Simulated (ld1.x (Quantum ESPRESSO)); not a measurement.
## Plane-wave convergence, TM potential for Fr (Z = 87)

* Element: francium
* Generator: ld1.x (Quantum ESPRESSO) 7.5
* Type: norm-conserving Troullier–Martins (Kleinman–Bylander form)
* Functional: PBE
* Relativity: scalar-relativistic
* Frozen core: [Xe] 4f14 5d10
* Valence charge: 9
* Reference configuration: 6s2 6p6 6d0 7s0.5 7p0.5
* Partial waves: 6s (bound): rc 2.40 bohr; 6p (bound): rc 2.05 bohr; 6d (bound, empty): rc 4.20 bohr
* Local potential: the d channel
* Core correction: a·sin(br)/r model core inside 1.30 bohr

Occupied shells without a wave of their own: 7p, 7s. They enter only through the test configuration that unscreens the potential, and ld1.x also counts them in the model core charge.

The pseudo-atom Hamiltonian at the reference potential is diagonalised in spherical Bessel functions j_l(qr) that vanish at 20 bohr, with q² up to the cutoff. All-electron valence levels (Ry): 6s -2.1478, 7s -0.1896, 6p -0.9519, 7p -0.0715, 6d -0.0471.

Task: How do the lowest levels (Ry) of each channel move with the cutoff, and are there ghosts?

Result:

```tsv
cutoff (Ry)	s #1	s #2	s #3	p #1	p #2	d #1	d #2	f #1	f #2	Σ f·Δε (mRy)
8	-2.1014	-0.2075	-0.0214	-0.9090	-0.0697	-0.0466	0.0379	0.0546	0.1665	351.1
12	-2.1390	-0.2081	-0.0215	-0.9313	-0.0704	-0.0466	0.0379	0.0546	0.1665	141.4
15	-2.1408	-0.2081	-0.0215	-0.9455	-0.0709	-0.0466	0.0379	0.0546	0.1665	52.2
21	-2.1437	-0.2082	-0.0215	-0.9501	-0.0711	-0.0466	0.0379	0.0546	0.1665	18.8
30	-2.1474	-0.2082	-0.0215	-0.9508	-0.0711	-0.0466	0.0379	0.0546	0.1665	7.2
40	-2.1476	-0.2082	-0.0215	-0.9517	-0.0711	-0.0466	0.0379	0.0546	0.1665	1.2
45	-2.1477	-0.2082	-0.0215	-0.9518	-0.0711	-0.0466	0.0379	0.0546	0.1665	0.6
55	-2.1478	-0.2082	-0.0215	-0.9518	-0.0711	-0.0466	0.0379	0.0546	0.1665	0.3
400	-2.1478	-0.2082	-0.0215	-0.9519	-0.0711	-0.0466	0.0379	0.0546	0.1665	0.0
```

Result: no extra level below or beside the all-electron valence levels (s, p, d, f tested); 10 mRy is reached at 30 Ry and 1 mRy at 45 Ry.

ld1.x takes every shell without a wave as core, so the model core holds the 7p, 7s electrons as well and exchange and correlation see them twice. This cancels in the reference configuration, but the file is broken for other ones, and its errors say nothing about a proper core correction. Its largest configuration-test error is -306 meV.

The run behind this needed 3.5 s of wall time on one thread (processor not recorded).
